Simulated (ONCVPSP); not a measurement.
# Pu ONCV: all-electron and pseudo phase curves

Pu (Z = 94), optimised norm-conserving Vanderbilt (ONCV), made with ONCVPSP 4.0.1 (Wu-Cohen, fully relativistic). Core [Xe] 4f14 5d10, reference 5f6 6s2 6p6 7s2. Waves: 6s+7s: rc 2.65 bohr, ncon 3, nbas 6, qcut 5.4 1/bohr, 2 projectors; 6p: rc 2.20 bohr, ncon 4, nbas 7, qcut 7.1 1/bohr, 3 projectors, debl 2.4 Ha; d scattering state at 0.32 Ha: rc 2.80 bohr, ncon 4, nbas 9, qcut 3.9 1/bohr, 2 projectors, debl 1.2 Ha; 5f: rc 1.65 bohr, ncon 3, nbas 8, qcut 8.8 1/bohr, 1 projector. Local part: polynomial inside 1.45 bohr (lpopt 2, dvloc0 2 Ha). Core correction: Teter function, fcfact 2.5, rcfact 1.65.

Open shells are filled in proportion to 2j + 1.

In the d channel the program set the typed energies aside and used 0.050, 1.250 Ha (j = l + 1/2; the other j can differ).

The phase is arctan(r·R′/R) of the radial function R(r), unwrapped; energies in Ha, scanned from -3 to 5 Ha. A pole is an energy at which the radial function vanishes at the test radius. The pseudo phase is shifted by a multiple of π to meet the all-electron one at the reference energy, and phase errors are pseudo minus all-electron; the curves can meet again beyond the range given. Levels narrower than the energy grid can be missing from the lists of poles.

Q: For each channel, where are the poles, and over which energies does the pseudopotential scatter like the atom?

A:

```tsv
channel	radius (bohr)	reference energy (Ha)	poles, all-electron	poles, pseudo	unbroken range about the reference energy with phases within 0.05 rad	phase error 1 Ha above the reference energy (rad)
s	2.70	-0.14	-1.73, 1.95	-1.73, 1.89, 4.10	below 2.7	-0.002
p3/2	2.23	-0.74	0.07	0.07	the whole range	-0.000
p1/2	2.23	-1.10	-0.62	-0.62	the whole range	-0.000
d5/2	2.85	0.05	0.65, 4.10	0.65, 3.89	below 4.5	-0.000
d3/2	2.85	0.05	0.56, 3.95	0.56, 3.80	below 4.5	-0.000
f7/2	1.67	-0.05	0.80	0.84	below 1.8	+0.015
f5/2	1.67	-0.09	0.71	0.76	below 1.7	+0.016
```

Phases in the f5/2 channel:

```
E (Ha)  all-electron  pseudo
 -2.98         1.240   1.245
 -2.54         1.197   1.204
 -2.10         1.134   1.143
 -1.66         1.028   1.042
 -1.22         0.814   0.835
 -0.78         0.241   0.271
 -0.34        -0.802  -0.798
  0.10        -1.311  -1.310
  0.54        -1.518  -1.510
  0.98        -1.640  -1.621
  1.42        -1.736  -1.703
  1.86        -1.835  -1.776
  2.30        -1.963  -1.853
  2.74        -2.166  -1.949
  3.18        -2.561  -2.083
  3.62        -3.272  -2.297
  4.06        -3.894  -2.667
  4.50        -4.207  -3.229
  4.94        -4.367  -3.750
```

Cost: the ONCVPSP run behind this needed 7.5 s of wall time on one thread (processor not recorded).
